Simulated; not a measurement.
Reactions of AlClH4O2Si, SMILES `[OH][Al]([Cl])[O][SiH3]`.

Isolated molecules relaxed with PBE0-D4/def2-TZVP; ΔE leaves out vibrations. CCSD(T)/CBS adds triple-zeta CCSD(T) − MP2 to the extrapolated MP2 energy (def2 sets, frozen cores). This one scheme is used for every species. Functionals use def2-TZVPP. Elements past krypton have def2 core potentials. For Ge, Ta outer-core shells are correlated without core-valence functions, which leaves a few kJ/mol of doubt a bond. Scalar relativity is left out up to krypton. Each species was taken in one conformer, which may not be the lowest.

| reaction | CCSD(T)/CBS(def2) (eV) |
| --- | --- |
| `[OH][Al]([Cl])[O][SiH3]` + `[F][GeH2][O][SiH3]` → `[OH][Al]([F])[Cl]` + `[SiH3][O][GeH2][O][SiH3]` | -0.10 |
| `[OH][Al]([Cl])[O][SiH3]` + `CO[SiH](O)[SiH3]` → `C[O][Al]([OH])[Cl]` + `O[SiH]([SiH3])O[SiH3]` | ? |
| `[OH][Al]([Cl])[O][SiH3]` + `NBS` → `[SiH3][O][Al]([SH])[Cl]` + `NBO` | -0.30 |
| `[OH][Al]([Cl])[O][SiH3]` + `CS[SiH](N)O` → `N[SiH](O)S[SiH3]` + `C[O][Al]([OH])[Cl]` | 0.94 |
| `[OH][Al]([Cl])[O][SiH3]` + `SC1=CC1` → `[OH][Al]([SH])[Cl]` + `[SiH3]OC1=CC1` | 0.88 |
| `[OH][Al]([Cl])[O][SiH3]` + `[NH2][Zn][OH]` → `[NH2][Zn][O][SiH3]` + `[OH][Al]([OH])[Cl]` | -0.02 |
| `[OH][Al]([Cl])[O][SiH3]` + `[O]=[Ta]([OH])([Cl])[Cl]` → `[SiH3][O][Al]([Cl])[Cl]` + `[O]=[Ta]([OH])([OH])[Cl]` | ? |
| `[OH][Al]([Cl])[O][SiH3]` + `C=C(C)OC` → `C[O][Al]([OH])[O][SiH3]` + `C=C(C)Cl` | 0.47 |
| `[OH][Al]([Cl])[O][SiH3]` + `[CH3][AlH][SiH2]Cl` → `[OH][Al]([Cl])[SiH2]Cl` + `[CH3][AlH][O][SiH3]` | -0.16 |
| `[OH][Al]([Cl])[O][SiH3]` + `[CH3][AlH][SH]` → `[OH][Al]([SH])[O][SiH3]` + `[CH3][AlH][Cl]` | ? |

Fill in the missing values. (Best estimate.)

The calculation gave: `[OH][Al]([Cl])[O][SiH3]` + `CO[SiH](O)[SiH3]` → `C[O][Al]([OH])[Cl]` + `O[SiH]([SiH3])O[SiH3]`: +0.13 eV; `[OH][Al]([Cl])[O][SiH3]` + `[O]=[Ta]([OH])([Cl])[Cl]` → `[SiH3][O][Al]([Cl])[Cl]` + `[O]=[Ta]([OH])([OH])[Cl]`: +0.09 eV; `[OH][Al]([Cl])[O][SiH3]` + `[CH3][AlH][SH]` → `[OH][Al]([SH])[O][SiH3]` + `[CH3][AlH][Cl]`: -0.01 eV.

Largest T1 diagnostic: 0.020, for `[O]=[Ta]([OH])([OH])[Cl]`.

Wall times of runs on species here (5 to 13 atoms): PBE0-D4/def2-TZVPP single point (30 runs), 1.3 to 10 s each on 2 to 8 threads, plus one NVIDIA H100 GPU for one of the runs; PBE0-D4/def2-TZVP vibrational analysis (28 runs), 35 s to 5.8 min each on 2 to 8 threads, plus one NVIDIA H100 GPU for 3 of the runs. They ran on various AMD EPYC, Arm Neoverse and Intel Xeon processors (where recorded). Some hosts and some GPUs were shared, and the program was a development build.
